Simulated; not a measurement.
Ideal-gas functions of ClH4PSi2Te, SMILES `[SiH3][Si]1(Cl)P[Te]1` at 298.15 K and 1 bar, from a frequency run at PBE0-D4/def2-TZVP.

Molar mass 254.23 g/mol, point group C1 (symmetry number 1), electronic degeneracy 1, moments of inertia 373.079, 733.898, 814.966 u Å². Harmonic wavenumbers (cm⁻¹, unscaled): 70, 93, 109, 125, 143, 271, 300, 380, 501, 516, 532, 600, 671, 719, 859, 925, 934, 2223, 2238, 2245, 2360.

Use S(trans) = R[1.5 ln M + 2.5 ln T − 1.1517]; rotational temperatures θ = 24.2544 K / I; S(rot) = R[ln(√π/σ · √(T³/θAθBθC)) + 1.5]; for each mode x = 1.438777 ν̃/T, S = R[x/(eˣ − 1) − ln(1 − e⁻ˣ)] and H = RT x/(eˣ − 1); 1 cm⁻¹ = 0.0119627 kJ/mol; R = 8.31446 J/(mol·K).

Task: By hand: the entropy, in J/(mol·K).

Result: Translation 177.9. Rotation: θ = 0.065, 0.033, 0.0298 K, giving 128.4. Vibration, mode by mode: 17.38, 15.05, 13.75, 12.64, 11.56, 6.65, 5.93, 4.35, 2.74, 2.59, 2.44, 1.88, 1.43, 1.19, 0.69, 0.53, 0.51, 0.00, 0.00, 0.00, 0.00, in all 101.3. Electronic 0.0. Sum 407.6 J/(mol·K).

Task: By hand: H − E and G − E in kJ/mol, counted from the electronic energy.

Result: Zero-point energy ½ × 16814 × 0.0119627 = 100.6; thermal vibration 15.7; translation, rotation and pV give 4 RT = 9.9. H − E = 126.2 kJ/mol, and G − E = 126.2 − 298.15 × 407.6/1000 = 4.7 kJ/mol.

Vibration gives 25 % of the entropy, 70.4 J/(mol·K) of it from the modes under 150 cm⁻¹: soft modes count most, and the harmonic formula is weakest for them. The sum counts one conformer and one mirror image; others add a mixing term.

Wall-clock times of runs on this molecule (9 atoms): PBE0-D4/def2-TZVP relaxation, 60 s; PBE0-D4/def2-TZVP vibrational analysis, 4.1 min. They ran on 4 threads of Arm Neoverse V2. The hosts were shared with other jobs. The program was a development build.
